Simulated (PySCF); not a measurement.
Isomers of C5H5ClO, mass 116.003 u with the commonest isotopes. Method: CAM-B3LYP/def2-SVPD in PySCF (dipole) on a GFN2-xTB geometry, gas phase. One conformer each, none proved a minimum here; rigid rotors.

Question: Order these by rotational constant A, largest first.
A. `ClC1OCC(=C)C=1`
B. `[CH:1]#[C:2][C@@H:3]([Cl:4])[CH2:5][CH:6]=[O:7]` with C2–C3–C5–C6 74°, C3–C5–C6–O7 8°
C. `ClC1=COC=CC1`

Answer: A (6451 MHz), C (5285 MHz), B (3035 MHz).

Question: Order these by dipole moment, smallest first.
A. `ClC1=COC=CC1`
B. `O1C(Cl)=CC(=C)C1`
C. `[CH:1]#[C:2][C@@H:3]([Cl:4])[CH2:5][CH:6]=[O:7]` with C2–C3–C5–C6 74°, C3–C5–C6–O7 8°

Answer: B (1.39 D), A (1.60 D), C (2.11 D).

Question: Order these by radius of gyration √(Σ m r²/M), largest first.
A. `[CH:1]#[C:2][C@@H:3]([Cl:4])[CH2:5][CH:6]=[O:7]` with C2–C3–C5–C6 74°, C3–C5–C6–O7 8°
B. `ClC1=COC=CC1`
C. `C=C1C=C(Cl)OC1`

Answer: A (2.019 Å), C (1.958 Å), B (1.896 Å).

```
           SMILES  point group  Ia (u·Å²)  Ib (u·Å²)  Ic (u·Å²)      κ  μa (D)  μb (D)  μc (D)
     ClC1=COC=CC1           Cs      95.63     323.07     415.57  -0.83    1.30    0.93    0.00
   C=C1C=C(Cl)OC1           Cs      78.35     368.15     443.31  -0.91    1.38    0.14    0.00
C#C[C@@H](Cl)CC=O           C1     166.53     327.77     451.03  -0.56    0.52    0.70    1.92
```

Timing: 3 timed runs behind this (TDDFT CAM-B3LYP/def2-SVPD; inputs of 12 atoms) needed 27 to 70 s of wall time each, on one thread of Intel Xeon Platinum 8488C or Intel Xeon at 2.5 GHz (where recorded). Some hosts were shared, so the times are rough.
